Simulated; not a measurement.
Values are calculated unless marked as measured or tabulated.
All-electron atom: Sc2+ in [Ar] 3d1.

Level of theory: non-relativistic Kohn-Sham, r2SCAN, spin-polarised, spherical densities, point nucleus; open shells are filled with parallel spins first; meta-GGA in the generalised Kohn-Sham scheme (a radial shooting solver on a logarithmic mesh with Libxc functionals).

Energy parts (hartree):
part                       energy
total                  -759.85872
kinetic                 759.17418
electron-nucleus      -1787.99110
Hartree                 307.50858
exchange-correlation    -38.55038

Orbitals (lengths in bohr, moments of r in powers of bohr; r(90%) holds 90 % of the orbital's charge):
orbital  occ.  eigenvalue (hartree)  r(90%)
1s up       1             -161.8865   0.131
1s down     1             -161.8871   0.131
2s up       1             -18.07842   0.536
2s down     1             -18.06637   0.535
2p up       3             -14.98384   0.507
2p down     3             -14.97466   0.506
3s up       1              -2.65077    1.62
3s down     1              -2.60778    1.62
3p up       3              -1.84889    1.79
3p down     3              -1.80499    1.79
3d up       1              -0.66173    2.62
3d down     0              -0.60840    2.57

The highest occupied level is 3d up at -18.007 eV. Summed over all electrons, <r^2> = 16.27 bohr^2, which gives a Langevin (diamagnetic) susceptibility term of -12.9 x 10^-6 cm^3/mol.

Run time: the run behind this took 0.08 s of wall time on one thread (processor not recorded).
